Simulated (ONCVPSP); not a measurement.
**Hf: ONCV pseudisation with PBE, scalar-relativistic reference atom.**

Hf (Z = 72), optimised norm-conserving Vanderbilt (ONCV), made with ONCVPSP 4.0.1 (PBE, scalar-relativistic). Core [Kr] 4d10 4f14, reference 5s2 5p6 5d2.5 6s1.5. Waves: 5s+6s: rc 2.20 bohr, ncon 3, nbas 6, qcut 5.3 1/bohr, 2 projectors; 5p: rc 1.70 bohr, ncon 4, nbas 8, qcut 8 1/bohr, 2 projectors, debl 0.3 Ha; 5d: rc 0.50 bohr, ncon 4, nbas 7, qcut 20.2 1/bohr, 3 projectors, debl 3.9 Ha. Local part: polynomial inside 0.35 bohr (lpopt 5, dvloc0 1 Ha). Core correction: Teter function fitted to the true core (icmod 2), fcfact 0.6.

All-electron outer shells of the reference configuration (PBE, scalar-relativistic, ld1.x):

| shell | level (eV) | outermost node (bohr) | outermost maximum (bohr) |
| --- | --- | --- | --- |
| 5s | -66.26 | 0.55 | 1.01 |
| 5p | -34.88 | 0.60 | 1.16 |
| 4f | -16.09 | – | 0.45 |
| 6s | -4.90 | 1.37 | 2.93 |
| 5d | -2.30 | 0.67 | 1.71 |

Problem. Does this generation succeed?

Solution. No. ONCVPSP 4.0.1 stopped with "oncvpsp: lschvkbb ERROR 3 2 100": the bound-state solver with the separable projectors failed. The 5d radius of 0.50 bohr lies inside the outermost node of the all-electron wave at 0.67 bohr.

Time and hardware: the ONCVPSP run behind this lasted 4 s of wall time on one thread (processor not recorded). Command: `oncvpsp.x < Hf.dat > Hf.out`.
